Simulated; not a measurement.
Values are calculated unless marked as measured or tabulated.
All-electron atom: U+ in [Xe] 4f14 5d10 5f3 6s1.5 6p6 7s2 7p0.5 (fractional occupations, a model configuration).

Level of theory: Dirac Kohn-Sham, LDA (Slater exchange, Perdew-Wang correlation), spin-unpolarised, spherical densities, point nucleus; open shells fill j = l - 1/2 first (a radial shooting solver on a logarithmic mesh with Libxc functionals).

Energy parts (eV):
total: -763761.21
kinetic: 937070.92
electron-nucleus: -1972246.73
Hartree: 284042.79
exchange-correlation: -12628.19

Orbitals (lengths in bohr, moments of r in powers of bohr):
orbital  occ.  eigenvalue (eV)      <r^2>  small-component weight
1s1/2       2        -115760.2  0.0002616                1.28e-01
2s1/2       2        -21628.42   0.003856                3.00e-02
2p1/2       2        -20856.28   0.002658                3.02e-02
2p3/2       4        -17030.39   0.003823                2.55e-02
3s1/2       2        -5466.538    0.02496                1.03e-02
3p1/2       2        -5115.887    0.02242                1.03e-02
3p3/2       4        -4234.456    0.02855                8.89e-03
3d3/2       4        -3679.196    0.02142                8.78e-03
3d5/2       6        -3500.338    0.02305                8.44e-03
4s1/2       2        -1399.479     0.1158                3.74e-03
4p1/2       2        -1241.741     0.1156                3.64e-03
4p3/2       4        -1011.686     0.1433                3.10e-03
4d3/2       4        -760.4575     0.1427                2.90e-03
4d5/2       6        -718.1658     0.1515                2.77e-03
4f5/2       6        -387.6997     0.1453                2.43e-03
4f7/2       8        -376.6817     0.1497                2.38e-03
5s1/2       2        -319.1783     0.4980                1.21e-03
5p1/2       2        -257.8908     0.5417                1.11e-03
5p3/2       4        -203.1480     0.6729                9.27e-04
5d3/2       4        -113.6282     0.8559                7.34e-04
5d5/2       6        -105.5254     0.9126                6.94e-04
6s1/2     1.5         -57.8116      2.390                2.98e-04
6p1/2       2         -39.8735      2.977                2.40e-04
6p3/2       4         -30.5656      3.861                1.87e-04
5f5/2       3         -13.7192      2.410                3.09e-04
5f7/2       0         -12.8365      2.549                2.96e-04
7s1/2       2         -10.9952      14.20                5.18e-05
6d3/2       0         -10.6758      8.277                8.71e-05
6d5/2       0          -9.9618      9.020                7.97e-05
7p1/2     0.5          -7.3176      20.40                3.58e-05
7p3/2       0          -6.1344      25.63                2.93e-05
6f5/2       0          -1.3732      92.49                7.45e-06
6f7/2       0          -1.3615      94.49                7.50e-06

The highest occupied level is 7p1/2 at -7.318 eV. The configuration is held as typed, so some empty levels lie below it. Summed over all electrons, <r^2> = 89.53 bohr^2, which gives a Langevin (diamagnetic) susceptibility term of -70.9 x 10^-6 cm^3/mol.

The run behind this took 0.26 s on one thread (processor not recorded).
